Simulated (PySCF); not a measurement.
C6H5Br.
Bonds: Br1–C2, C2–C3 (double), C3–C4, C4–C5 (double), C5–C6, C6–C7 (double), C3–C7. Hydrogens: H8 on C2; H9 on C4; H10 on C5; H11 on C6; H12 on C7.

Computed by this run: PBE0-D3(BJ)/def2-SVP geometry optimisation, gas phase in PySCF 2.14.0; density fitting, grid level 2; the optimiser is geomeTRIC in internal coordinates, started from a GFN2-xTB structure.

Geometry at step 0:
```
atom  x, y, z in Å
Br1     3.1505    1.2085   -0.2488
C2      1.9213   -0.2072   -0.3549
C3      0.6121   -0.0762   -0.1170
C4     -0.3651   -1.1621   -0.1922
C5     -1.5707   -0.6513    0.1111
C6     -1.4279    0.7709    0.3925
C7     -0.1360    1.1175    0.2586
H8      2.3770   -1.1466   -0.6296
H9     -0.1173   -2.1741   -0.4488
H10    -2.5059   -1.1797    0.1476
H11    -2.2451    1.4144    0.6620
H12     0.3082    2.0853    0.3935
```

Problem. What forces act on the atoms?

Solution. 
| atom | Fx (eV/Å) | Fy (eV/Å) | Fz (eV/Å) |
| --- | --- | --- | --- |
| Br1 | -0.116 | -0.202 | -0.025 |
| C2 | 0.426 | 0.520 | 0.040 |
| C3 | -0.357 | 0.147 | 0.091 |
| C4 | 0.343 | -0.073 | -0.071 |
| C5 | -0.126 | 0.138 | 0.047 |
| C6 | -0.104 | -0.205 | -0.026 |
| C7 | 0.339 | 0.078 | -0.038 |
| H8 | 0.200 | -0.400 | -0.116 |
| H9 | 0.086 | -0.610 | -0.144 |
| H10 | -0.487 | -0.366 | 0.002 |
| H11 | -0.413 | 0.426 | 0.157 |
| H12 | 0.211 | 0.546 | 0.085 |

The largest, 0.67 eV/Å, acts on C2; the rms over all components is 0.275 eV/Å. The forces sum to zero within rounding, as they must for an isolated molecule in no field.

Problem. Give the force on C2 in Eh/bohr and in nN.

Solution. 0.673 eV/Å ÷ 51.422 = 0.01310 Eh/bohr, and 0.673 eV/Å × 1.602 = 1.08 nN.

Problem. How far is this geometry from the end of the optimisation?

Solution. 0.043 eV above it, and 0.024 Å rms away after alignment. The bonds farthest from their final lengths, with half the difference of the two atoms' forces along the bond (positive lengthens):

```
  bond  now (Å)  final (Å)  force along bond (eV/Å)
 C4–H9    1.073      1.089                    +0.23
C6–H11    1.075      1.091                    +0.33
C5–H10    1.075      1.091                    +0.28
C7–H12    1.073      1.088                    +0.19
Br1–C2    1.878      1.864                    -0.45
 C2–H8    1.080      1.092                    +0.37
```

The angle farthest from its final value is C2–C3–C4, 124.9° against 123.8°.

Of the 6 listed bonds off by 0.010 Å or more, this force points towards the final length in 6.

The cost below is that of the whole optimisation. Time: 29 s wall; peak memory 0.70 GiB. Hardware: Arm Neoverse V2, one thread, shared host.
